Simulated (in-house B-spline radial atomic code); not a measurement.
**Group 8, neutral atoms: the gap between the outer s and d levels**

Computed with an all-electron radial atomic-structure program (B-spline basis): non-relativistic Hartree-Fock (point nucleus) and Dirac-Hartree-Fock (finite nucleus), averages of the listed configurations; Dirac values are occupation-weighted means over j unless j is named.

```
ion      configuration  ε(s) NR  ε(s) Dirac  gap NR  gap Dirac  spin-orbit splitting
 Fe       [Ar] 3d6 4s2   -7.078      -7.176  -9.462     -8.984                 0.163
 Ru       [Kr] 4d7 5s1   -5.698      -6.074  -5.217     -4.319                 0.354
 Os  [Xe] 4f14 5d6 6s2   -6.556           ?  -7.181          ?                     ?
 Hs  [Rn] 5f14 6d6 7s2   -5.985      -9.846  -7.768     0.4386                  1.74
```

Energies in eV; the gap is ε(d) - ε(s), and the splitting is ε(l + 1/2) - ε(l - 1/2) of that shell. These are orbital energies, not promotion energies or level intervals; in light atoms the splitting exceeds the observed fine structure.

Task: What are the Dirac values for Os?

Result: ε(6s) = -7.867 eV, a gap of -3.651 eV and a 5d splitting of 1.05 eV.

Task: What does the relativistic change of the gap mean for the chemistry?

Result: In Os relativity moves the d level up against the s level by 3.53 eV: s is stabilised directly and d destabilised through screening by the contracted s and p shells, which favours s occupation and d participation in bonding.

Cost: 8 timed runs behind this needed 0.07 to 2.1 s of wall time each (median 0.85 s), on one thread (processor not recorded).
